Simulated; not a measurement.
Reactions of CH$_{7}$NO$_{2}$Si (`CN[SiH](O)O`).

Computed with an electronic-structure code on PBE0-D4/def2-TZVP structures; ΔE is electronic, products minus reactants. CBS: MP2 limit from def2 TZ/QZ plus the TZ coupled-cluster correction, frozen cores. This one scheme is used for every species, atoms too. DFT in def2-TZVPP. Open shells (•) are unrestricted, without spin–orbit coupling. Spin–orbit coupling would lower the free atoms: a little for C, O, Si. Each species was taken in one conformer, which may not be the lowest.

| reaction | CCSD(T)/CBS(def2) (kJ/mol) |
| --- | --- |
| `CN[SiH](O)O` → `OCN[SiH2]O` | 176 |
| `CN[SiH](O)O` → `C[NH]`• + `O[SiH]O`• | 473 |
| `CN[SiH](O)O` → `O[SiH2]O` + `C=N` | ? |
| `CN[SiH](O)O` + `[BH2][AlH][CH3]` → `[BH2][Al]([CH3])[CH3]` + `N[SiH](O)O` | -83 |
| `CN[SiH](O)O` + `CN[SiH3]` → `CN([SiH3])[SiH](O)O` + CH₃NH₂ | -5 |
| `CN[SiH](O)O` + `CSC(C)C` → `CS[SiH](O)O` + `CNC(C)C` | ? |
| `CN[SiH](O)O` → C• + 7 H• + N• + 2 O• + Si• | 4588 |
| `CN[SiH](O)O` + NH₃ → `CN[SiH](N)O` + H₂O | 46 |
| `CN[SiH](O)O` → `CO[SiH](N)O` | 18 |
| `CN[SiH](O)O` + `C[SiH2]N` → `C[SiH2]N[SiH](O)O` + CH₃NH₂ | ? |

(1) Fill in the missing values. (Best estimate.)

Largest T1 diagnostic: 0.015, for `O[SiH]O`•.

## Answers

(1) Computed: `CN[SiH](O)O` → `O[SiH2]O` + `C=N`: +197.6 kJ/mol; `CN[SiH](O)O` + `CSC(C)C` → `CS[SiH](O)O` + `CNC(C)C`: +24.2 kJ/mol; `CN[SiH](O)O` + `C[SiH2]N` → `C[SiH2]N[SiH](O)O` + CH₃NH₂: -10.6 kJ/mol.

Wall-clock times of runs on species here (3 to 16 atoms): PBE0-D4/def2-TZVPP single point (21 runs), 0.2 to 13 s each on 2 to 4 threads, plus one NVIDIA H100 GPU for 2 of the runs; PBE0-D4/def2-TZVP vibrational analysis (15 runs), 0.8 s to 4.4 min each on 2 to 4 threads. They ran on various AMD EPYC and Arm Neoverse processors (where recorded). Some hosts and some GPUs were shared, and the program was a development build.
